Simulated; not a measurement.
Two structures, one formula

The two ends of one reaction step of C$_{2}$H$_{7}$BO, singlet (PBE0-D4/def2-TZVP).

A:

```xyz
11
angstrom
B -0.1815 -0.1818 0.5300
H 0.1124 1.3624 -2.5968
O -0.6484 0.8510 -0.1748
C 0.6786 1.0637 0.4890
H 0.5609 1.4684 -3.1853
C -0.5987 -1.6202 0.8984
H 1.4856 1.1933 -0.2275
H 0.6404 1.8278 1.2606
H 0.1497 -2.3307 0.5345
H -1.5716 -1.8941 0.4869
H -0.6275 -1.7400 1.9853
```

B:

B1  (-0.139, -0.404, -0.348)
H2  (0.245, -0.259, -1.484)
O3  (0.167, 0.546, 0.558)
C4  (0.916, 1.693, 0.222)
H5  (1.191, 1.694, -0.837)
C6  (-0.973, -1.648, 0.091)
H7  (0.323, 2.583, 0.444)
H8  (1.823, 1.718, 0.831)
H9  (-0.420, -2.569, -0.123)
H10  (-1.891, -1.715, -0.503)
H11  (-1.241, -1.638, 1.149)
(Å)

Program: an electronic-structure code. Basis: def2-TZVPP. Cores are frozen in the correlated methods. B3LYP uses VWN-RPA correlation.

(1) Which structure is lower at CCSD(T), and by how much? (An estimate is asked for; the value comes from the calculation.)

The T1 diagnostic stays at or below 0.014.

## Answers

(1) The calculation gives: B, by 1.782 eV (electronic energy, against the other). By their contacts, A is a complex of C₂H₅BO ([CH3][B]1[CH2][O]1) + H₂ and B is C₂H₇BO ([CH3][BH][O][CH3]).

All methods give the same order:

| method | E(B) − E(A) (eV) |
| --- | --- |
| SPW92 | -1.866 |
| PBE-D4 | -1.633 |
| BLYP-D4 | -1.652 |
| r2SCAN-D4 | -1.722 |
| B97M-V | -1.710 |
| PBE0-D4 | -1.788 |
| B3LYP-D4 | -1.788 |
| r2SCAN0-D4 | -1.835 |
| BHLYP-D4 | -1.977 |
| CAM-B3LYP-D4 | -1.869 |
| wB97X-V | -1.797 |
| wB97M-V | -1.762 |
| B2PLYP | -1.779 |
| PBE-QIDH | -1.847 |
| RPA on PBE | -1.727 |
| HF | -2.083 |
| MP2 | -1.726 |
| CCSD | -1.848 |
| CCSD(T) | -1.782 |

Labels in which every atom is bracketed show which atoms are joined, not bond orders.

For scale, one of the runs: CCSD(T)/def2-TZVPP, 222 basis functions, launched by `dft run in.yaml --threads 4 --pin off --events-out ev --progress --plain --max-ram 9574MiB`. Hardware: 4 CPU threads of an Intel Xeon, shared host. Wall time 83 s; peak host memory 3.7 GiB.
